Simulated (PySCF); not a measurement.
## $^{15}$N chemical shifts

- structure optimised with GFN2-xTB
- GIAO PBE0/pcSseg-1 shieldings
- run in PySCF 2.14.0 with density-fitted response routines
- averaged over atoms made equivalent by symmetry, fast rotation or ring inversion, non-relativistic Hamiltonian, in vacuum, one conformer

Shieldings were converted by a linear fit to measured shifts: $^{15}$N (scatter 6.3 ppm rms vs CH3NO2, solution or neat liquid). Occasional misses reach two or three times the rms, and more in compound classes unlike the fitted ones.

(1) Give the $^{15}$N shifts of `CCc1nnccc1C(F)(F)F`.

(2) Order these by $^{15}$N shift, lowest first.
A. [H]\N=C/C1=C/C=C\C=C/C=C\1
B. C#C/C(C#N)=C\CC(=C)C
C. CC(=O)O[SiH2]N([SiH3])[SiH3]
D. CN(C)[Si@H](O[SiH3])C(F)(F)F
E. Cn1ccc2ccccc21

Results:

(1) 
```json
{"compound": "[CH3:1][CH2:2][c:3]1[n:4][n:5][cH:6][cH:7][c:8]1[C:9]([F:10])([F:11])[F:12]", "environment": "N5: pyridine-type ring nitrogen", "δ (ppm)": "54.0"}
{"compound": "[CH3:1][CH2:2][c:3]1[n:4][n:5][cH:6][cH:7][c:8]1[C:9]([F:10])([F:11])[F:12]", "environment": "N4: pyridine-type ring nitrogen", "δ (ppm)": "39.4"}
```

(2) C (-398.0 ppm, nitrogen bonded to 3 Si), D (-368.2 ppm, nitrogen bonded to 2 C, Si), E (-256.7 ppm, pyrrole-type ring nitrogen), B (-105.8 ppm, nitrile nitrogen), A (-67.6 ppm, imine nitrogen).

Run times: 6 timed runs behind this (PBE0/pcSseg-1 NMR shielding; inputs of 19 to 20 atoms) took 28 s to 1.8 min of wall time each (median 49 s), on one thread of Arm Neoverse N1 or Arm Neoverse V2 (where recorded). Some hosts were shared, so the times are rough.
